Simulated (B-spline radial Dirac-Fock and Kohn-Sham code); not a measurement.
**Form factor and incoherent scattering function of Db⁶¹⁺**

System: the Db⁶¹⁺ ion, 1s2 2s2 2p6 3s2 3p6 3d10 4s2 4p6 4d8 (predicted ground configuration).

Input file task.json (cfg lists n, l and occupation; rrms is the nuclear radius in fm):

```json
{"items": [{
  "Z": 105,
  "q": 61,
  "cfg": [[1, 0, 2], [2, 0, 2], [2, 1, 6], [3, 0, 2], [3, 1, 6], [3, 2, 10], [4, 0, 2], [4, 1, 6], [4, 2, 8]],
  "A": 268,
  "rrms": 5.9599,
  "do": ["scatter"],
  "s": [0.0, 0.05, 0.06, 0.08, 0.1, 0.12, 0.15, 0.19, 0.23, 0.28, 0.35, 0.43, 0.54, 0.66, 0.82, 1.02, 1.26, 1.56, 1.93, 2.38, 2.95, 3.65, 4.52],
  "pz": [0, 0.1, 0.15, 0.21, 0.31, 0.45, 0.66, 0.97, 1.4, 2.1, 3.0, 4.4, 6.4, 9.3, 14.0, 20.0, 29.0, 42.0, 62.0, 90.0, 130.0],
  "hv_scatter": [1000, 5000, 10000, 17479.3, 20000, 200000, 500000, 1000000]
}]}
```

Launch: `python xray_run.py task.json out`

Level of theory: Dirac-Fock orbitals of the configuration average with a finite nucleus; a B-spline atomic structure program. f₀ is the Fourier transform of the spherical electron density, S the Waller-Hartree incoherent function, and s = sin θ/λ. The electron scattering factor follows from the Mott-Bethe formula f_e = 0.023934 Å⁻¹·(Z − f₀)/s².

```csv
s (Å⁻¹),f₀,S,f_e (Å)
0,44.000,0.000,–
0.05,43.972,0.024,584.259
0.06,43.960,0.034,405.817
0.08,43.928,0.061,228.390
0.1,43.888,0.095,146.266
0.12,43.839,0.137,101.655
0.15,43.748,0.213,65.156
0.19,43.597,0.340,40.710
0.23,43.412,0.495,27.865
0.28,43.132,0.728,18.887
0.35,42.657,1.121,12.181
0.43,41.997,1.658,8.155
0.54,40.908,2.529,5.261
0.66,39.511,3.615,3.598
0.82,37.382,5.210,2.407
1.02,34.449,7.307,1.623
1.26,30.806,9.799,1.119
1.56,26.493,12.716,0.772
1.93,22.049,15.969,0.533
2.38,18.170,19.472,0.367
2.95,15.058,23.171,0.247
3.65,12.448,26.588,0.166
4.52,9.716,29.682,0.112
```

f₀ starts at the number of electrons, 44, and has fallen to half at s ≈ 1.94 Å⁻¹. The sum of ⟨r²⟩ over the electrons is 1.525 bohr². For an ion f_e diverges as s goes to zero, because of the net charge.

Values without a named source are computed, but for edge energies of neutral atoms, which are taken from tables.
